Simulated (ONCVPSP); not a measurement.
## Building the ONCV potential for Md (LDA (Perdew-Wang 92), scalar-relativistic).

ONCVPSP 4.0.1 was run on this input:

```
# ATOM AND REFERENCE CONFIGURATION
# atsym  z   nc   nv     iexc    psfile
  Md 101.00   12    6  -001012      upf
#
#   n    l    f
    1    0    2.00
    2    0    2.00
    2    1    6.00
    3    0    2.00
    3    1    6.00
    3    2   10.00
    4    0    2.00
    4    1    6.00
    4    2   10.00
    4    3   14.00
    5    0    2.00
    5    1    6.00
    5    2   10.00
    5    3   12.00
    6    0    2.00
    6    1    6.00
    6    2    1.00
    7    0    2.00
#
# PSEUDOPOTENTIAL AND OPTIMIZATION
# lmax
    3
#
#   l,   rc,      ep,       ncon, nbas, qcut
    0    1.80    0.00    4    7    5.70
    1    2.00    0.00    3    6    7.30
    2    1.15    0.00    4    8   14.60
    3    1.25    0.00    4    8   11.50
#
# LOCAL POTENTIAL
# lloc, lpopt,  rc(5),   dvloc0
    4    3    0.85    6.00
#
# VANDERBILT-KLEINMAN-BYLANDER PROJECTORs
# l, nproj, debl
    0    3    3.70
    1    1    1.10
    2    2    3.70
    3    2    2.80
#
# MODEL CORE CHARGE
# icmod, fcfact, rcfact
    0    0.00    0.00
#
# LOG DERIVATIVE ANALYSIS
# epsh1, epsh2, depsh
   -7.00    5.00    0.04
#
# OUTPUT GRID
# rlmax, drl
    6.00    0.01
#
# TEST CONFIGURATIONS
# ncnf
    4
# nvcnf
#   n    l    f
    6
    5    2   10.00
    5    3   13.00
    6    0    2.00
    6    1    6.00
    6    2    0.00
    7    0    2.00
#
    6
    5    2   10.00
    5    3   13.00
    6    0    2.00
    6    1    6.00
    6    2    0.00
    7    0    1.00
#
    6
    5    2   10.00
    5    3   13.00
    6    0    2.00
    6    1    6.00
    6    2    0.00
    7    0    0.00
#
    6
    5    2   10.00
    5    3   13.00
    6    0    2.00
    6    1    6.00
    6    2    0.50
    7    0    1.50
#
```

Command:

```bash
oncvpsp.x < Md.dat > Md.out
```

The program printed (shortened: citation, most of the input echo, consistency checks and plot data are left out):

```
ONCVPSP  (Optimized Norm-Conservinng Vanderbilt PSeudopotential)
scalar-relativistic version 4.0.1

#   n    l    f        energy (Ha)
    1    0    2.00    -5.3871420E+03
    2    0    2.00    -1.0453967E+03
    2    1    6.00    -8.3405606E+02
    3    0    2.00    -2.7161127E+02
    3    1    6.00    -2.1426532E+02
    3    2   10.00    -1.7206172E+02
    4    0    2.00    -7.2874859E+01
    4    1    6.00    -5.4249599E+01
    4    2   10.00    -3.8180034E+01
    4    3   14.00    -2.2020779E+01
    5    0    2.00    -1.6969732E+01
    5    1    6.00    -1.0959677E+01
    5    2   10.00    -5.4165815E+00
    5    3   12.00    -3.8559582E-01
    6    0    2.00    -2.4522033E+00
    6    1    6.00    -1.0624310E+00
    6    2    1.00    -6.1643562E-02
    7    0    2.00    -1.8947446E-01

Reference configufation results
  iterations    29
  all-electron total energy (Ha)   -3.56365508D+04

Begin loop to  construct optimized pseudo wave functions
and semi-local pseudopoentials for all angular momenta

   Wellstate for l =  0  n =  9
     eigenvalue =   3.5105
     asymptotic potential =   4.0105
     half-point radius =  3.5141

Calculating optimized projector #   1

 for l=   0

    Fraction of norm inside rc  0.924258
    Optimizing pswf for qcut=   5.70 a_B^-1,  ecut=  16.26 Ha
    Residual kinetic energy error=  2.76D-04 Ha

    Energy error per electron        Cutoff
         Ha          eV             Ha
         0.01000     0.27211       11.37
         0.00100     0.02721       14.46
         0.00010     0.00272       28.91
         0.00001     0.00027       41.89

Calculating optimized projector #   2

 for l=   0

    Fraction of norm inside rc  0.048971
    Optimizing pswf for qcut=   5.70 a_B^-1,  ecut=  16.26 Ha
    Residual kinetic energy error=  1.51D-04 Ha

    Energy error per electron        Cutoff
         Ha          eV             Ha
         0.01000     0.27211        9.13
         0.00100     0.02721       13.43
         0.00010     0.00272       17.44
         0.00001     0.00027       41.40

Calculating optimized projector #   3

 for l=   0

    Fraction of norm inside rc  0.098651
    Optimizing pswf for qcut=   5.70 a_B^-1,  ecut=  16.26 Ha
    Residual kinetic energy error=  2.39D-03 Ha

    Energy error per electron        Cutoff
         Ha          eV             Ha
         0.01000     0.27211       13.59
         0.00100     0.02721       18.22
         0.00010     0.00272       38.96
         0.00001     0.00027       57.68

Calculating optimized projector #   1

 for l=   1

    Fraction of norm inside rc  0.817163
    Optimizing pswf for qcut=   7.31 a_B^-1,  ecut=  26.71 Ha
    Residual kinetic energy error=  9.81D-07 Ha

    Energy error per electron        Cutoff
         Ha          eV             Ha
         0.01000     0.27211       12.59
         0.00100     0.02721       17.33
         0.00010     0.00272       20.87
         0.00001     0.00027       23.58

Calculating optimized projector #   1

 for l=   2

    Fraction of norm inside rc  0.942061
    Optimizing pswf for qcut=  14.60 a_B^-1,  ecut= 106.52 Ha
    Residual kinetic energy error=  6.02D-08 Ha

    Energy error per electron        Cutoff
         Ha          eV             Ha
         0.01000     0.27211       55.95
         0.00100     0.02721       67.74
         0.00010     0.00272       78.73
         0.00001     0.00027       87.71

Calculating optimized projector #   2

 for l=   2

    Fraction of norm inside rc  0.025377
    Optimizing pswf for qcut=  14.60 a_B^-1,  ecut= 106.52 Ha
    Residual kinetic energy error=  1.21D-08 Ha

    Energy error per electron        Cutoff
         Ha          eV             Ha
         0.01000     0.27211       40.66
         0.00100     0.02721       54.06
         0.00010     0.00272       65.62
         0.00001     0.00027       75.26

   Wellstate for l =  3  n =  7
     eigenvalue =   2.4144
     asymptotic potential =   2.9144
     half-point radius =  3.5319

Calculating optimized projector #   1

 for l=   3

    Fraction of norm inside rc  0.738180
    Optimizing pswf for qcut=  11.49 a_B^-1,  ecut=  65.97 Ha
    Residual kinetic energy error=  3.65D-04 Ha

    Energy error per electron        Cutoff
         Ha          eV             Ha
         0.01000     0.27211       53.89
         0.00100     0.02721       62.24
         0.00010     0.00272      118.74
         0.00001     0.00027      179.80

Calculating optimized projector #   2

 for l=   3

    Fraction of norm inside rc  0.051651
    Optimizing pswf for qcut=  11.49 a_B^-1,  ecut=  65.97 Ha
    Residual kinetic energy error=  2.09D-04 Ha

    Energy error per electron        Cutoff
         Ha          eV             Ha
         0.01000     0.27211       49.54
         0.00100     0.02721       60.01
         0.00010     0.00272       70.67
         0.00001     0.00027      140.68

Construct Vanderbilt / Kleinmman-Bylander projectors

B matrix Hermiticity error, ll=   0
   1   2    3.0191E-04
   1   3    9.5065E-04
   2   3   -2.0786E-04

  Orthonormal projector coefficients  2.6809E+01  6.2422E+00  1.0421E+00

B matrix Hermiticity error, ll=   2
   1   2    1.1525E-03

  Orthonormal projector coefficients  1.9313E+00 -1.1088E+00

B matrix Hermiticity error, ll=   3
   1   2   -5.9850E-04

  Orthonormal projector coefficients -4.9040E+00 -2.1763E+00

Pseudoatom total energy -481.002945

Diagnostic tests using Vanderbilt-Kleinman-Bylander pseudopotentials
  1 or more projectors used as specified by nproj input data

   l    rcore       rmatch      e in        delta e   norm test  slope test

   0   1.8068635   1.8617238  -2.4522033   0.0000030   1.0002186   1.0002151
   0   1.8068635   1.8617238  -0.1894745   0.0000041   1.0000503   1.0000407
   0   1.8068635   1.8617238   3.5105255   0.0000881   1.0004146   1.0004146

   1   2.0002811   2.0610139  -1.0624310  -0.0000061   0.9999959   1.0000016

   2   1.1536572   1.1886848  -5.4165815  -0.0000086   1.0006346   1.0006601
   2   1.1536572   1.1886848  -0.0616436   0.0000249   1.0001744   1.0002203

   3   1.2544361   1.2925235  -0.3855958  -0.0000096   1.0002907   1.0002720
   3   1.2544361   1.2925235   2.4144042  -0.0000048   1.0007602   1.0007602

 Testing for bound ghosts
   n   l    E NL Schr. Eq   E Basis Diag.   E Cutoff

       0                       -3.415457     80.95  WARNING - GHOST(-)
   1   0       -2.452200       -2.452174     80.95
   2   0       -0.189470       -0.135701     80.95

       1                       -4.877752     24.96  WARNING - GHOST(-)
   2   1       -1.062437       -1.062320     24.96

   3   2       -5.416590       -5.416589    260.77
   4   2       -0.061619        0.166682    260.77

   4   3       -0.385605       -0.383093    247.15

 Testing for highly-localized positive-energy ghosts
       l    <radius>/rc     E Basis Diag.   E Cutoff

Test configuration 0

   n   l     f        eae           eps        diff
   1   0  2.0000-5387.14196864
   2   0  2.0000-1045.39667671
   2   1  6.0000 -834.05605511
   3   0  2.0000 -271.61126987
   3   1  6.0000 -214.26532215
   3   2 10.0000 -172.06171683
   4   0  2.0000  -72.87485863
   4   1  6.0000  -54.24959883
   4   2 10.0000  -38.18003360
   4   3 14.0000  -22.02077935
   5   0  2.0000  -16.96973221
   5   1  6.0000  -10.95967720
   5   2 10.0000   -5.41658152   -5.41659011   -8.59D-06
   5   3 12.0000   -0.38559582   -0.38560541   -9.59D-06
   6   0  2.0000   -2.45220333   -2.45220034    2.98D-06
   6   1  6.0000   -1.06243103   -1.06243710   -6.07D-06
   6   2  1.0000   -0.06164356   -0.06161865    2.49D-05
   7   0  2.0000   -0.18947446   -0.18947038    4.07D-06

    Total energies and differences
      AE_ref= -3.56365508D+04  AE_tst= -3.56365508D+04  dif=  0.00D+00
      PS_ref= -4.81002945D+02  PS_tst= -4.81002945D+02  dif= -3.64D-12
      PSP excitation error=  3.64D-12

Test configuration 1

   n   l     f        eae           eps        diff
   1   0  2.0000-5386.93006441
   2   0  2.0000-1045.17615225
   2   1  6.0000 -833.83584497
   3   0  2.0000 -271.37983381
   3   1  6.0000 -214.03378229
   3   2 10.0000 -171.83066039
   4   0  2.0000  -72.64468731
   4   1  6.0000  -54.01981924
   4   2 10.0000  -37.95028335
   4   3 14.0000  -21.78982565
   5   0  2.0000  -16.74245451
   5   1  6.0000  -10.73607303
   5   2 10.0000   -5.20043030   -5.20018906    2.41D-04
   5   3 13.0000   -0.20403481   -0.20489661   -8.62D-04
   6   0  2.0000   -2.29014873   -2.28679337    3.36D-03
   6   1  6.0000   -0.93719861   -0.93710055    9.81D-05
   7   0  2.0000   -0.15804360   -0.15790780    1.36D-04

    Total energies and differences
      AE_ref= -3.56365508D+04  AE_tst= -3.56368076D+04  dif= -2.57D-01
      PS_ref= -4.81002945D+02  PS_tst= -4.81258289D+02  dif= -2.55D-01
      PSP excitation error= -1.49D-03

Test configuration 2

   n   l     f        eae           eps        diff
   1   0  2.0000-5387.18804126
   2   0  2.0000-1045.43321409
   2   1  6.0000 -834.09290874
   3   0  2.0000 -271.63609260
   3   1  6.0000 -214.29003184
   3   2 10.0000 -172.08693159
   4   0  2.0000  -72.90108388
   4   1  6.0000  -54.27624268
   4   2 10.0000  -38.20670306
   4   3 14.0000  -22.04615435
   5   0  2.0000  -16.99899155
   5   1  6.0000  -10.99281424
   5   2 10.0000   -5.45753971   -5.45767110   -1.31D-04
   5   3 13.0000   -0.46164417   -0.46257144   -9.27D-04
   6   0  2.0000   -2.54935132   -2.54574659    3.60D-03
   6   1  6.0000   -1.19542858   -1.19514052    2.88D-04
   7   0  1.0000   -0.36747928   -0.36720827    2.71D-04

    Total energies and differences
      AE_ref= -3.56365508D+04  AE_tst= -3.56365473D+04  dif=  3.47D-03
      PS_ref= -4.81002945D+02  PS_tst= -4.80997985D+02  dif=  4.96D-03
      PSP excitation error= -1.49D-03

Test configuration 3

   n   l     f        eae           eps        diff
   1   0  2.0000-5387.48443440
   2   0  2.0000-1045.72807514
   2   1  6.0000 -834.38776867
   3   0  2.0000 -271.92963450
   3   1  6.0000 -214.58355689
   3   2 10.0000 -172.38049231
   4   0  2.0000  -73.19482846
   4   1  6.0000  -54.57002547
   4   2 10.0000  -38.50047707
   4   3 14.0000  -22.33978211
   5   0  2.0000  -17.29289394
   5   1  6.0000  -11.28701546
   5   2 10.0000   -5.75227629   -5.75318593   -9.10D-04
   5   3 13.0000   -0.75675545   -0.75788239   -1.13D-03
   6   0  2.0000   -2.84687259   -2.84296510    3.91D-03
   6   1  6.0000   -1.49041779   -1.48988168    5.36D-04

    Total energies and differences
      AE_ref= -3.56365508D+04  AE_tst= -3.56360679D+04  dif=  4.83D-01
      PS_ref= -4.81002945D+02  PS_tst= -4.80518554D+02  dif=  4.84D-01
      PSP excitation error= -1.48D-03

Test configuration 4

   n   l     f        eae           eps        diff
   1   0  2.0000-5386.93415223
   2   0  2.0000-1045.17958503
   2   1  6.0000 -833.83927188
   3   0  2.0000 -271.38331900
   3   1  6.0000 -214.03726898
   3   2 10.0000 -171.83409807
   4   0  2.0000  -72.64816819
   4   1  6.0000  -54.02328879
   4   2 10.0000  -37.95373513
   4   3 14.0000  -21.79329058
   5   0  2.0000  -16.74575154
   5   1  6.0000  -10.73928923
   5   2 10.0000   -5.20347134   -5.20334953    1.22D-04
   5   3 13.0000   -0.20678063   -0.20768721   -9.07D-04
   6   0  2.0000   -2.29241973   -2.28916036    3.26D-03
   6   1  6.0000   -0.93995310   -0.93981998    1.33D-04
   6   2  0.5000   -0.02459972   -0.02460154   -1.81D-06
   7   0  1.5000   -0.16250869   -0.16236628    1.42D-04

    Total energies and differences
      AE_ref= -3.56365508D+04  AE_tst= -3.56367387D+04  dif= -1.88D-01
      PS_ref= -4.81002945D+02  PS_tst= -4.81189348D+02  dif= -1.86D-01
      PSP excitation error= -1.51D-03
```

Note: ghosts flagged at negative energy: s at -92.9 eV, p at -132.7 eV; no localised positive-energy state flagged. A true bound ghost makes a file unfit for plane-wave use.

The run took about 7.6 s on one core of a shared server CPU.
